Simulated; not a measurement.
Results of a calculation; reference values are marked as such.
Species: the protactinium ion Pa45+. Configuration: [Kr] 4d10 (the NIST ground configuration).

Level of theory: Dirac Kohn-Sham, BLYP, spin-unpolarised, spherical densities, finite nucleus; Fermi nuclear charge, rms radius 5.6995 fm (a radial shooting solver on a logarithmic mesh with Libxc functionals).

Energy parts (eV):
part                       energy
total                  -707261.90
kinetic                 867347.16
electron-nucleus      -1724666.32
Hartree                 160569.94
exchange-correlation    -10512.68

Orbitals (lengths in bohr, moments of r in powers of bohr):
| orbital | occ. | eigenvalue (eV) | <r> | <1/r> |
|---|---|---|---|---|
| 1s1/2 | 2 | -114675.6 | 0.01388 | 120.1 |
| 2s1/2 | 2 | -22990.65 | 0.05751 | 30.30 |
| 2p1/2 | 2 | -22253.99 | 0.04661 | 30.28 |
| 2p3/2 | 4 | -18629.00 | 0.05670 | 22.50 |
| 3s1/2 | 2 | -7284.802 | 0.1487 | 11.12 |
| 3p1/2 | 2 | -6950.646 | 0.1397 | 11.03 |
| 3p3/2 | 4 | -6105.028 | 0.1573 | 8.988 |
| 3d3/2 | 4 | -5572.723 | 0.1357 | 8.866 |
| 3d5/2 | 6 | -5399.920 | 0.1409 | 8.451 |
| 4s1/2 | 2 | -3147.879 | 0.3065 | 5.118 |
| 4p1/2 | 2 | -2998.174 | 0.3024 | 5.033 |
| 4p3/2 | 4 | -2737.211 | 0.3303 | 4.334 |
| 4d3/2 | 4 | -2501.701 | 0.3190 | 4.204 |
| 4d5/2 | 6 | -2449.271 | 0.3267 | 4.061 |

The highest occupied level is 4d5/2 at -2449.3 eV. Summed over all electrons, <r^2> = 2.580 bohr^2, which gives a Langevin (diamagnetic) susceptibility term of -2.04 x 10^-6 cm^3/mol. The electron density at the nucleus is 5.72e+06 e/bohr^3. The density falls to 0.001 e/bohr^3 at r = 0.93 bohr. For comparison, the ionisation energy in NIST's Atomic Spectra Database is 2483 eV (theoretical). In exact Kohn-Sham theory the highest level is minus the ionisation energy, but local and semilocal functionals leave it too shallow, through self-interaction and a potential that decays too fast; potentials with the right tail come closer.

Timing: the run behind this took 0.11 s (wall time) on one thread (processor not recorded).
